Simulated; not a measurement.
All-electron atom: the carbon ion C4+ in 1s1 2p1 (not the ground configuration).

Calculated with a radial shooting solver on a logarithmic mesh with Libxc functionals: non-relativistic Kohn-Sham, LDA (Slater exchange, Perdew-Wang correlation), spin-polarised, spherical densities, point nucleus; open shells are filled with parallel spins first.

Energy parts (eV):
| part | energy |
|---|---|
| total | -571.311 |
| kinetic | 570.029 |
| electron-nucleus | -1180.044 |
| Hartree | 97.699 |
| exchange-correlation | -58.994 |

Orbitals (lengths in bohr, moments of r in powers of bohr; r(max) is where P^2 peaks):
\begin{tabular}{lrrrr}
orbital & occ. & eigenvalue (eV) & r(max) & <r^2> \\ \hline
1s up & 1 & -415.1227 & 0.1678 & 0.08708 \\
2s up & 0 & -83.0119 & 0.9499 & 1.437 \\
2p up & 1 & -77.7264 & 0.7653 & 1.129 \\
3p up & 0 & -30.1686 & 2.399 & 7.478 \\
\end{tabular}

The highest occupied level is 2p up at -77.726 eV. The configuration is held as typed, so some empty levels lie below it. Spin moment in Bohr magnetons: 2.

Run time: the run behind this took 0.05 s of wall time on one thread (processor not recorded).
